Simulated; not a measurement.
Consider the ligand exchange at a Ge–C bond: `C/[C]([GeH3])=C\F` + HBr → `[GeH3][Br]` + `C/C=C\F`.

Calculated with an electronic-structure code (gas phase, PBE0-D4/def2-TZVP geometries, no zero-point term in ΔE). CCSD(T)/CBS is the MP2 limit (def2-TZVPP, def2-QZVPP) plus CCSD(T) − MP2 in def2-TZVPP, frozen cores. Double bonds are as drawn, so ΔE can hold a change between cis and trans. Functionals use def2-TZVPP. For Br, Ge outer-core shells are correlated without core-valence functions, which leaves a few kJ/mol of doubt a bond. Scalar relativity is left out up to krypton.

CCSD(T)/CBS gives -20.2 kcal/mol.

Problem. Another level gave -20.7 kcal/mol. Which?
A. MP2/def2-TZVPP
B. PBE0/def2-TZVPP
C. r2SCAN-D4/def2-TZVPP
D. CCSD/def2-TZVPP

Solution. D. CCSD/def2-TZVPP -20.7, r2SCAN-D4 -21.8, MP2/def2-TZVPP -19.7, PBE0 -22.8 kcal/mol.

Largest T1 diagnostic among the species: 0.012.

From PBE to PBE0 (25 % exact exchange), in def2-TZVPP and without D4, ΔE moves by −1.0 kcal/mol. The D4 term adds +1.7 kcal/mol with B3LYP and +1.0 kcal/mol with PBE0; it sums over pairs of atoms, weighted by their polarisabilities, and B3LYP, whose exchange is more repulsive, gets the larger term.

B3LYP here is the variant with VWN-RPA as its local correlation; programs differ in this.

CCSD(T)/CBS has its own doubt, a few kJ/mol and more with outer-core shells, so smaller differences from it don't rank the levels.

Wall-clock times of runs on species here (2 to 12 atoms): PBE0-D4/def2-TZVPP single point (4 runs), 0.5 to 4 s each; CCSD(T)/def2-TZVPP single point (4 runs), 0.89 s to 6.5 min each. They ran on 2 to 4 threads of various AMD EPYC and Arm Neoverse processors (where recorded). Some hosts were shared with other jobs. The program was a development build.
